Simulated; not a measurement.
Species: In IV. Configuration: [Kr] 4d10.

Calculated with a radial shooting solver on a logarithmic mesh with Libxc functionals: non-relativistic Kohn-Sham, OLYP, spin-polarised, spherical densities, point nucleus; relativity is left out, which matters for an element this heavy.

Energy parts (eV):
total: -156265.224
kinetic: 156209.997
electron-nucleus: -370428.049
Hartree: 62239.048
exchange-correlation: -4286.220

Orbitals (lengths in bohr, moments of r in powers of bohr; r(90%) holds 90 % of the orbital's charge):
| orbital | occ. | eigenvalue (eV) | <r^2> | r(90%) |
|---|---|---|---|---|
| 1s | 2 | -26824.66 | 0.001290 | 0.0552 |
| 2s | 2 | -3956.411 | 0.02119 | 0.207 |
| 2p | 6 | -3697.319 | 0.01598 | 0.186 |
| 3s | 2 | -772.0403 | 0.1492 | 0.531 |
| 3p | 6 | -665.9776 | 0.1441 | 0.529 |
| 3d | 10 | -469.6658 | 0.1245 | 0.510 |
| 4s | 2 | -140.1224 | 0.8715 | 1.27 |
| 4p | 6 | -105.4636 | 0.9932 | 1.37 |
| 4d | 10 | -48.6698 | 1.531 | 1.76 |
| 5s | 0 | -31.8309 | 6.194 | 3.39 |
| 5p | 0 | -24.7945 | 8.153 | 3.87 |

The highest occupied level is 4d at -48.670 eV. The density falls to 0.001 e/bohr^3 at r = 2.97 bohr. For comparison, the ionisation energy in NIST's Atomic Spectra Database is 55.45 eV (measured). In exact Kohn-Sham theory the highest level is minus the ionisation energy, but local and semilocal functionals leave it too shallow, through self-interaction and a potential that decays too fast; potentials with the right tail come closer.

The calculation behind this needed 0.14 s on one thread (processor not recorded).
